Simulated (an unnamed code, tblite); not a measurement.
Series TiCl3X: vertical triplet (eV) at several levels, gas phase, relaxed structures; the unnamed code, xTB through tblite. xTB has no spin-polarisation term. Names give formal oxidation states. The structures are stationary points that may keep the symmetry of their start. Remarks come from the PBE and PBE0 runs and from stability tests at other levels; not every state was tested. HOMO above LUMO (over both spins in singlets and doublets, within one spin in higher multiplets; at PBE or PBE0), or a gap under 0.15 eV within one spin, warns that the state may not be the lowest or that an electron is smeared out.

```csv
species,state,geometry,GFN1-xTB,GFN2-xTB,PBE-D4/def2-TZVP,r2SCAN-D4/def2-TZVP,PBE0-D4/def2-TZVP,remarks
TiFCl3 (TiCl3F),singlet,PBE-D4/def2-SVP,3.28,3.40,4.04,4.05,3.87,–
Ti(OH)Cl3 (TiCl3OH),singlet,r2SCAN-D4/def2-SVP,3.42,3.55,4.14,4.18,4.03,gap within one spin near zero at PBE or PBE0 (triplet)
Ti(OiPr)Cl3 (C3H7Cl3OTi),singlet,r2SCAN-D4/def2-SVP,3.32,3.47,4.03,4.06,3.99,gap within one spin near zero at PBE or PBE0 (triplet)
Ti(OtBu)Cl3 (C4H9Cl3OTi),singlet,PBE-D4/def2-SVP,3.29,3.46,3.98,4.01,3.92,gap within one spin near zero at PBE or PBE0 (triplet)
```

Task: Estimate the rows for TiHCl3 (singlet, PBE0-D4/def2-SVP geometry); Ti(NH2)Cl3 (TiNCl3H2) (singlet, r2SCAN-D4/def2-SVP geometry).

Result: 
| species | state | geometry | GFN1-xTB | GFN2-xTB | PBE-D4/def2-TZVP | r2SCAN-D4/def2-TZVP | PBE0-D4/def2-TZVP |
| --- | --- | --- | --- | --- | --- | --- | --- |
| TiHCl3 | singlet | PBE0-D4/def2-SVP | 2.58 | 2.80 | 3.60 | 3.45 | 3.20 |
| Ti(NH2)Cl3 (TiNCl3H2) | singlet | r2SCAN-D4/def2-SVP | 2.72 | 3.10 | 3.37 | 3.29 | 3.08 |

Over the 6 species that have every level, the mean is 3.10 at GFN1-xTB, 3.30 at GFN2-xTB, 3.86 at PBE-D4/def2-TZVP, 3.84 at r2SCAN-D4/def2-TZVP, 3.68 at PBE0-D4/def2-TZVP.

Timing: 103 timed runs behind this (inputs of 5 to 18 atoms), on 1 to 4 threads of various AMD EPYC and Arm Neoverse processors, plus one NVIDIA H100 GPU for 10 of the runs. Of these: r2SCAN-D4/def2-SVP relaxation in the unnamed code (3 runs, 6 to 15 atoms), 18 to 54 s each on 4 threads. Each time covers all that its run computed. The hosts and some GPUs were shared with other jobs. The unnamed code was a development build.
